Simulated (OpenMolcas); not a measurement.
An OpenMolcas run meant for At3+ (ANO-RCC-VDZ, DKH2; inactive shells 1s 2s 2p 3s 3p 3d 4s 4p 4d 4f 5s 5p 5d; intended active space 4 electrons in 8 orbitals (6s 6p 7s 7p)). One step of its input:

```
&CASPT2
Multistate=3 1 2 3
Frozen=35 39
IPEA=0.25
Imaginary=0.1
MaxIter=60
WThr=0.0 0.3 0.05
PrWF=0.5
NoMix
```

Lines from the output:

```
|       MOLCAS_SOURCE = <dir>
  |    MOLCAS_STRUCTURE = 0
  |
   --------------------------------------------------------------------------------------
++ ---------   Input file   ---------
>>> COPY JOB001 $Project.JobIph
&CASPT2
Multistate=3 1 2 3
Frozen=35 39
IPEA=0.25
Imaginary=0.1
MaxIter=60
WThr=0.0 0.3 0.05
PrWF=0.5
NoMix
-- ----------------------------------
>>> COPY JOB001 a.JobIph
*** symbolic link created: INPORB -> a.RasOrb
--- Start Module: caspt2 at  ---
()()()()()()()()()()()()()()()()()()()()()()()()()()()()()()()()()()()()()()()()()()()()()()()()()()
                                              &CASPT2
                                   only a single process is used
                       available to each process: 2.3 GB of memory, 1 thread
()()()()()()()()()()()()()()()()()()()()()()()()()()()()()()()()()()()()()()()()()()()()()()()()()()
 ###    WARNING: User changed nr of frozen orbitals.                         ###
 ###    ERROR: Too many frozen orbitals!                                     ###
--- Stop Module: caspt2 at  /rc=_RC_INPUT_ERROR_ ---
.####################.
.# User input error #.
.####################.
```

**Question.** What is wrong with the input?

**Answer.** More orbitals are frozen than there are inactive ones.

The OpenMolcas run behind this lasted 0.26 s of wall time on one thread (processor not recorded). Command: `OMP_NUM_THREADS=1 MOLCAS_MEM=2252 MOLCAS_PROJECT=a pymolcas a.inp > a.log`.
